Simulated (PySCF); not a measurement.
B(Cl)(OH)(SeH) (BClH2OSe), SMILES OB(Cl)[SeH]. Atoms are numbered in the order given.

```xyz
6

B      0.4560     0.5847     0.0000
Cl    -0.7320     1.9029     0.0000
O      1.7793     0.8435     0.0000
H      1.9822     1.7875     0.0000
Se    -0.2112    -1.2346     0.0000
H      1.1267    -1.8339     0.0000
```
Charge 0, spin multiplicity 1.

Coordinates come from a ωB97X-D3(BJ)/def2-SVP optimisation. The values are those of a single conformer.

The numbers are results of PySCF with PBE/def2-TZVPD, not measurements.

Mulliken values depend strongly on the basis, most of all with diffuse functions as here. Atomic charges (e):

```json
[
 {"atom": "B1", "meta-Löwdin": "0.12", "IAO": "0.13", "Mulliken": "0.51"},
 {"atom": "Cl2", "meta-Löwdin": "-0.10", "IAO": "-0.10", "Mulliken": "-0.28"},
 {"atom": "O3", "meta-Löwdin": "-0.46", "IAO": "-0.50", "Mulliken": "-0.37"},
 {"atom": "H4", "meta-Löwdin": "0.36", "IAO": "0.38", "Mulliken": "0.29"},
 {"atom": "Se5", "meta-Löwdin": "0.00", "IAO": "0.01", "Mulliken": "-0.29"},
 {"atom": "H6", "meta-Löwdin": "0.08", "IAO": "0.07", "Mulliken": "0.15"}
]
```
